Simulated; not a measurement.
Reactions of CH$_{7}$FO$_{3}$Si$_{2}$ (`O[SiH](O)C[SiH](O)F`).

Isolated molecules relaxed with PBE0-D4/def2-TZVP; ΔE leaves out vibrations. CCSD(T)/CBS is the MP2 limit (def2-TZVPP, def2-QZVPP) plus CCSD(T) − MP2 in def2-TZVPP, frozen cores. This one scheme is used for every species. Open shells (•) are unrestricted, without spin–orbit coupling. For Ge outer-core shells are correlated without core-valence functions, which leaves a few kJ/mol of doubt a bond. Scalar relativity is left out up to krypton. One conformer a species, not always the lowest.

```tsv
reaction	CCSD(T)/CBS(def2) (kJ/mol)
`O[SiH](O)C[SiH](O)F` → `OC[SiH](O)F` + `O[SiH]`	453
`O[SiH](O)C[SiH](O)F` + `N[SiH](F)F` → `O[SiH](O)N[SiH](F)F` + `C[SiH](O)F`	-45
`O[SiH](O)C[SiH](O)F` → `[CH2][SiH](O)O`• + `O[SiH]F`•	444
`O[SiH](O)C[SiH](O)F` + H₂ → `O[SiH2]C[SiH](O)O` + H–F	154
`O[SiH](O)C[SiH](O)F` → `[CH2][SiH](O)F`• + `O[SiH]O`•	437
`O[SiH](O)C[SiH](O)F` + NH₃ → `NC[SiH](O)O` + `O[SiH2]F`	?
`O[SiH](O)C[SiH](O)F` + HCl → `O[SiH](F)CCl` + `O[SiH2]O`	?
`O[SiH](O)C[SiH](O)F` → `C[SiH](O)O` + `O[Si]F`	175
`O[SiH](O)C[SiH](O)F` + `[NH2][GeH3]` → `O[SiH](F)[NH][GeH3]` + `C[SiH](O)O`	?
`O[SiH](O)C[SiH](O)F` + `O[Si](F)(F)F` → `O[SiH](O)O[Si](F)(F)F` + `C[SiH](O)F`	-104
```

Fill in the missing values. (Best estimate.)

The program gave: `O[SiH](O)C[SiH](O)F` + NH₃ → `NC[SiH](O)O` + `O[SiH2]F`: +137.2 kJ/mol; `O[SiH](O)C[SiH](O)F` + HCl → `O[SiH](F)CCl` + `O[SiH2]O`: +114.8 kJ/mol; `O[SiH](O)C[SiH](O)F` + `[NH2][GeH3]` → `O[SiH](F)[NH][GeH3]` + `C[SiH](O)O`: -50.2 kJ/mol.

Largest T1 diagnostic: 0.016, for `O[SiH]`.

Wall-clock times of runs on species here (2 to 14 atoms): PBE0-D4/def2-TZVPP single point (25 runs), 0.05 to 7.5 s each on 2 to 4 threads, plus one NVIDIA H100 GPU for 4 of the runs; PBE0-D4/def2-TZVP vibrational analysis (20 runs), 0.15 s to 2.3 min each on 2 to 4 threads, plus one NVIDIA H100 GPU for 2 of the runs. They ran on various AMD EPYC, Arm Neoverse and Intel Xeon processors (where recorded). Some hosts and some GPUs were shared, and the program was a development build.
